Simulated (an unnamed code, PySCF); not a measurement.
A series of adiabatic electron affinity values:

A. O[SiH2] → O[SiH2-]
B. CC[O][GeH2] → CC[O][GeH2-]
C. [O]B(O)Br → [O-]B(O)Br
D. CB([S])S → CB([S-])S
E. C[N][SiH3] -> C[N-][SiH3]

Quantity: adiabatic electron affinity (0 K, with B3LYP-D3(BJ) harmonic zero-point energies), kcal/mol. Each molecule is optimised on its own at B3LYP-D3(BJ)/def2-TZVP (unnamed code), one conformer each, not searched for the lowest. Frequencies are from the unnamed code or PySCF. Valence correlation only, unless marked. UHF or UKS for open shells. Spin-orbit coupling is left out. The frozen core is the preceding noble-gas configuration, with the filled d and f shells of earlier blocks. Non-relativistic. CBS(X,Y): correlation extrapolated as X^-3; Hartree-Fock from the larger set. [CCSD(T)-MP2]/basis is that difference in the basis named. Anions need diffuse functions, which plain sets lack and def2-D sets hold few of. Positive means that the reaction releases energy.

```
   revPBE-D4/def2-TZVPD (unnamed code + dftd4)  r2SCANh-D4/def2-TZVPD (unnamed code + dftd4)  CAM-B3LYP-D3(BJ)/def2-TZVPD (unnamed code + dftd3)  RI-MP2/CBS(aug-cc-pV(T+d)Z,aug-cc-pV(Q+d)Z)+[CCSD(T)-MP2]/aug-cc-pV(T+d)Z (unnamed code)
-  -------------------------------------  --------------------------------------  --------------------------------------------  ----------------------------------------------------------------------------------
A                                   27.4                                    21.8                                          25.6                                                                                28.0
B                                   42.9                                    38.8                                          41.8                                                                                42.3
C                                   80.7                                    81.0                                          86.6                                                                                90.6
D                                   62.0                                    60.3                                          61.3                                                                                65.5
E                                   41.8                                    35.3                                          37.6                                                                                41.9
```
